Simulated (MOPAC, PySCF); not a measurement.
[Mo(CO)5(C2H4)], neutral singlet in the gas phase. 

Cartesian coordinates (Å):
```xyz
17

Mo     0.0496     0.0695    -0.0057
O      1.9473    -1.7928    -1.8034
C      1.2564    -1.1255    -1.1509
O      1.8742     2.5780    -0.6406
C      1.2047     1.6563    -0.4063
O     -1.8720     1.8989     1.8001
C     -1.1820     1.2302     1.1481
O     -1.6210     0.8946    -2.6222
C     -1.0316     0.5792    -1.6747
O      1.9608    -0.4176     2.5304
C      1.2592    -0.2605     1.6205
C     -0.9219    -1.9362     1.0205
C     -1.6951    -1.6527    -0.1000
H     -0.1415    -2.7118     0.9819
H     -1.2591    -1.6369     2.0250
H     -2.6561    -1.1251     0.0005
H     -1.5385    -2.1999    -1.0425
```
Charge 0, spin multiplicity 1.

All levels are single points at this geometry (BP86-D3(BJ)/def2-SVP); Pople sets use spherical d functions. Orbital energies aren't observables, and empty levels follow the basis.

```json
[
 {"level": "B3LYP-D3(BJ)/def2-TZVP in PySCF", "HOMO (eV)": "-6.60", "LUMO (eV)": "-2.02", "gap (eV)": "4.58", "dipole (D)": "2.99", "vertical IE, Delta-SCF (eV)": "–"},
 {"level": "PBE-D3(BJ)/def2-TZVP in PySCF", "HOMO (eV)": "-5.88", "LUMO (eV)": "-2.67", "gap (eV)": "3.21", "dipole (D)": "2.81", "vertical IE, Delta-SCF (eV)": "–"},
 {"level": "TPSSh-D3(BJ)/def2-TZVP in PySCF", "HOMO (eV)": "-6.25", "LUMO (eV)": "-2.22", "gap (eV)": "4.03", "dipole (D)": "2.99", "vertical IE, Delta-SCF (eV)": "–"},
 {"level": "B3LYP/6-311+G** (LANL2DZ on Mo) in PySCF", "HOMO (eV)": "-6.73", "LUMO (eV)": "-2.04", "gap (eV)": "4.69", "dipole (D)": "2.98", "vertical IE, Delta-SCF (eV)": "–"},
 {"level": "B3LYP/LANL2DZ in PySCF", "HOMO (eV)": "-6.68", "LUMO (eV)": "-2.12", "gap (eV)": "4.55", "dipole (D)": "3.22", "vertical IE, Delta-SCF (eV)": "–"},
 {"level": "BP86/6-31G* (LANL2DZ on Mo) in PySCF", "HOMO (eV)": "-5.80", "LUMO (eV)": "-2.44", "gap (eV)": "3.36", "dipole (D)": "2.75", "vertical IE, Delta-SCF (eV)": "–"},
 {"level": "M06-2X/6-31G* (LANL2DZ on Mo) in PySCF", "HOMO (eV)": "-7.61", "LUMO (eV)": "-0.56", "gap (eV)": "7.05", "dipole (D)": "2.71", "vertical IE, Delta-SCF (eV)": "–"},
 {"level": "PBE/6-31G* (LANL2DZ on Mo) in PySCF", "HOMO (eV)": "-5.69", "LUMO (eV)": "-2.33", "gap (eV)": "3.35", "dipole (D)": "2.70", "vertical IE, Delta-SCF (eV)": "8.23"},
 {"level": "AM1 in MOPAC", "HOMO (eV)": "-7.75", "LUMO (eV)": "-0.38", "gap (eV)": "7.37", "dipole (D)": "1.70", "vertical IE, Delta-SCF (eV)": "–"}
]
```
